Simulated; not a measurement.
Problem. These are the eigenvalues of the occupied orbitals of an atom or ion with whole-number occupations (hartree). All-electron calculation, Dirac Kohn-Sham, PBE, spin-unpolarised, spherical densities, point nucleus. Program: a radial shooting solver on a logarithmic mesh with Libxc functionals.

1s1/2: -5290.727
2s1/2: -1251.212
2p1/2: -1222.626
2p3/2: -1024.263
3s1/2: -503.5932
3p1/2: -493.3498
3p3/2: -438.8758

Which element is it, and in what charge state? The configuration may be excited. Open shells, if any, are shared by 2j + 1.

Solution. Z = 98, californium, charge +84: Cf84+ in [Ne] 3s2 3p2. The list shows which subshells hold electrons but not how many an open one holds; the 1s level, -5290.7 hartree, gives Z - s = 102.9 by -(Z - s)^2/2, which with screening and relativity narrows Z to a few neighbours, and the depths of the outer levels then fix element, charge and occupations together.

Time and hardware: the calculation behind this needed 0.05 s of wall time on one thread (processor not recorded).
